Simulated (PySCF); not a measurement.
Species: C3H9NOSi.
Z-matrix (Å and degrees, PBE0-D3(BJ)/def2-SVP geometry), rows numbered from 1:
```
C 
C   1  1.3334
O   2  1.3473  1  123.40
Si  3  1.6873  2  126.02  1  -167.66
N   4  1.7128  3  116.12  2    79.32
C   5  1.4444  4  125.53  3    71.03
H   1  1.0903  2  119.86  3  -178.74
H   1  1.0921  2  120.95  3     0.73
H   2  1.1011  1  120.80  3   179.02
H   4  1.4836  3  102.70  2  -161.47
H   4  1.4925  3  107.39  2   -39.72
H   5  1.0139  4  118.08  3   -91.21
H   6  1.1031  5  111.55  4   141.16
H   6  1.1055  5  113.53  4   -96.75
H   6  1.1013  5  109.71  4    22.92
```

Linear response at PBE0/def2-SVPD (PySCF, frozen core in the response, non-relativistic).

Static isotropic polarisability: 77.93 au (11.55 Å³), principal values 65.8, 72.7, 95.3 au.

Question: What is the polarisability at 1064 nm and at the sodium D line?

Answer: 78.71 au at 1064 nm (+1.0 %), 80.57 au at 589.3 nm (+3.4 %). The rise at 589.3 nm is 3.40 times that at 1064 nm; a pure ω² law gives 3.26. The lowest singlet lies at 206 nm, shorter than both wavelengths.

Question: What is the isotropic C6 coefficient between two such molecules, C6 = (3/π)∫α(iω)² dω?

Answer: 2355 au (Eh·bohr⁶) by a ten-point quadrature over imaginary frequencies, which is 1410 eV·Å⁶ or 136 J·nm⁶/mol.

Question: Which effective excitation energy ω̄ makes London's formula C6 = (3/4)α²ω̄ exact here?

Answer: ω̄ = 4·C6/(3α²) = 0.517 Eh = 14.1 eV. A one-pole form α(ω) = α/(1 − ω²/ω̄²) fitted to the 1064 nm value gives 11.7 eV. London's choice of the ionisation energy (8.53 eV, ΔSCF at the same level) gives C6 = 1430 au, 39 % too low.

Question: What n − 1 at the D line would an ideal gas of it have at 273.15 K and 1 atm (2.6868 × 10¹⁹ cm⁻³), by n − 1 = 2π·N·α′?

Answer: 20.15 × 10⁻⁴, a formal value whether or not that pressure can be reached.

Question: How many electrons N does the Slater–Kirkwood formula C6 = (3/4)·√N·α^(3/2) need to give this C6?

Answer: N = (4·C6/3)²/α³ = 20.8; the species has 56 electrons in all.

Question: The lowest 10 singlets have (eV, f): 6.03, 0.034; 6.38, 0.008; 6.64, 0.139; 6.69, 0.023; 6.86, 0.036; 7.04, 0.069; 7.11, 0.192; 7.21, 0.025; 7.29, 0.044; 7.38, 0.018. What share of the static polarisability do they carry in the sum over states α = Σ f/ω²?

Answer: 9.17 au, 11.8 % of α; the largest term, 2.82 au, is that of the state at 7.11 eV. Their oscillator strengths add up to 0.59. Higher states carry the rest.

Question: What three-body coefficient follows from the one-pole estimate C9 = (3/4)·α·C6?

Answer: 138000 au. This is an estimate from the two numbers above, not a computed integral.

Question: How anisotropic is the static polarisability, by Δα² = ½[(α1 − α2)² + (α2 − α3)² + (α3 − α1)²]?

Answer: Δα = 26.7 au, or 0.34 of the isotropic value.

Question: What molar refraction at the D line follows from R = (4π/3)·N_A·α′, with α′ the polarisability volume?

Answer: α′ = 11.94 Å³ gives R = 30.12 cm³/mol, for isolated, non-vibrating species.

Hardware: an Arm Neoverse V2 with one thread, shared host with 96 logical CPUs at a one-minute load of 58. Cost: 90 s, 0.91 GiB resident at most. This is the whole response run at PBE0/def2-SVPD, SCF included.

One conformer stands for the species.
